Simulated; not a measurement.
Results of a calculation; reference values are marked as such.
At V, configuration [Hg] 6p1.

Code: a radial shooting solver on a logarithmic mesh with Libxc functionals. Model: Dirac Kohn-Sham, PBEsol, spin-unpolarised, spherical densities, finite nucleus; open shells fill j = l - 1/2 first; Fermi nuclear charge, rms radius 5.5391 fm.

Energy parts (eV):
total: -623417.84
kinetic: 734912.66
electron-nucleus: -1582077.18
Hartree: 234856.34
exchange-correlation: -11109.65

Orbitals (lengths in bohr, moments of r in powers of bohr; <r^-3> diverges for s and p1/2; r(max) is where P^2 peaks):
[
 {"orbital": "1s1/2", "occ.": "2", "eigenvalue (eV)": "-95681.74", "<r^-3>": "-", "r(max)": "0.009304", "small-component weight": "1.06e-01"},
 {"orbital": "2s1/2", "occ.": "2", "eigenvalue (eV)": "-17366.09", "<r^-3>": "-", "r(max)": "0.05458", "small-component weight": "2.46e-02"},
 {"orbital": "2p1/2", "occ.": "2", "eigenvalue (eV)": "-16712.66", "<r^-3>": "-", "r(max)": "0.03965", "small-component weight": "2.47e-02"},
 {"orbital": "2p3/2", "occ.": "4", "eigenvalue (eV)": "-14114.31", "<r^-3>": "26560", "r(max)": "0.04771", "small-component weight": "2.15e-02"},
 {"orbital": "3s1/2", "occ.": "2", "eigenvalue (eV)": "-4268.086", "<r^-3>": "-", "r(max)": "0.1536", "small-component weight": "8.34e-03"},
 {"orbital": "3p1/2", "occ.": "2", "eigenvalue (eV)": "-3969.772", "<r^-3>": "-", "r(max)": "0.1428", "small-component weight": "8.29e-03"},
 {"orbital": "3p3/2", "occ.": "4", "eigenvalue (eV)": "-3384.095", "<r^-3>": "6366", "r(max)": "0.1590", "small-component weight": "7.35e-03"},
 {"orbital": "3d3/2", "occ.": "4", "eigenvalue (eV)": "-2894.495", "<r^-3>": "1123", "r(max)": "0.1231", "small-component weight": "7.24e-03"},
 {"orbital": "3d5/2", "occ.": "6", "eigenvalue (eV)": "-2771.278", "<r^-3>": "901.3", "r(max)": "0.1275", "small-component weight": "7.00e-03"},
 {"orbital": "4s1/2", "occ.": "2", "eigenvalue (eV)": "-1036.707", "<r^-3>": "-", "r(max)": "0.3441", "small-component weight": "2.92e-03"},
 {"orbital": "4p1/2", "occ.": "2", "eigenvalue (eV)": "-905.4405", "<r^-3>": "-", "r(max)": "0.3409", "small-component weight": "2.83e-03"},
 {"orbital": "4p3/2", "occ.": "4", "eigenvalue (eV)": "-759.0691", "<r^-3>": "1601", "r(max)": "0.3734", "small-component weight": "2.46e-03"},
 {"orbital": "4d3/2", "occ.": "4", "eigenvalue (eV)": "-545.3168", "<r^-3>": "259.0", "r(max)": "0.3632", "small-component weight": "2.26e-03"},
 {"orbital": "4d5/2", "occ.": "6", "eigenvalue (eV)": "-518.0120", "<r^-3>": "202.8", "r(max)": "0.3729", "small-component weight": "2.17e-03"},
 {"orbital": "4f5/2", "occ.": "6", "eigenvalue (eV)": "-239.3648", "<r^-3>": "46.55", "r(max)": "0.3252", "small-component weight": "1.81e-03"},
 {"orbital": "4f7/2", "occ.": "8", "eigenvalue (eV)": "-232.8663", "<r^-3>": "43.96", "r(max)": "0.3296", "small-component weight": "1.78e-03"},
 {"orbital": "5s1/2", "occ.": "2", "eigenvalue (eV)": "-227.3436", "<r^-3>": "-", "r(max)": "0.7369", "small-component weight": "8.38e-04"},
 {"orbital": "5p1/2", "occ.": "2", "eigenvalue (eV)": "-180.3005", "<r^-3>": "-", "r(max)": "0.7670", "small-component weight": "7.50e-04"},
 {"orbital": "5p3/2", "occ.": "4", "eigenvalue (eV)": "-150.3284", "<r^-3>": "324.3", "r(max)": "0.8416", "small-component weight": "6.33e-04"},
 {"orbital": "5d3/2", "occ.": "4", "eigenvalue (eV)": "-83.0867", "<r^-3>": "38.74", "r(max)": "0.9485", "small-component weight": "4.49e-04"},
 {"orbital": "5d5/2", "occ.": "6", "eigenvalue (eV)": "-79.0892", "<r^-3>": "29.78", "r(max)": "0.9762", "small-component weight": "4.24e-04"},
 {"orbital": "6s1/2", "occ.": "2", "eigenvalue (eV)": "-57.5102", "<r^-3>": "-", "r(max)": "1.662", "small-component weight": "1.81e-04"},
 {"orbital": "6p1/2", "occ.": "1", "eigenvalue (eV)": "-45.2282", "<r^-3>": "-", "r(max)": "1.846", "small-component weight": "1.44e-04"},
 {"orbital": "6p3/2", "occ.": "0", "eigenvalue (eV)": "-40.5345", "<r^-3>": "51.38", "r(max)": "2.030", "small-component weight": "1.23e-04"},
 {"orbital": "7s1/2", "occ.": "0", "eigenvalue (eV)": "-24.1470", "<r^-3>": "-", "r(max)": "3.552", "small-component weight": "5.77e-05"},
 {"orbital": "5f5/2", "occ.": "0", "eigenvalue (eV)": "-22.2559", "<r^-3>": "1.410", "r(max)": "1.818", "small-component weight": "1.01e-04"},
 {"orbital": "5f7/2", "occ.": "0", "eigenvalue (eV)": "-22.0764", "<r^-3>": "1.314", "r(max)": "1.851", "small-component weight": "9.75e-05"}
]

The highest occupied level is 6p1/2 at -45.228 eV. Summed over all electrons, <r^2> = 39.51 bohr^2, which gives a Langevin (diamagnetic) susceptibility term of -31.3 x 10^-6 cm^3/mol. The density falls to 0.001 e/bohr^3 at r = 3.40 bohr. The electron density at the nucleus is 3.499e+06 e/bohr^3.

Cost: the calculation behind this took 0.24 s of wall time on one thread (processor not recorded).
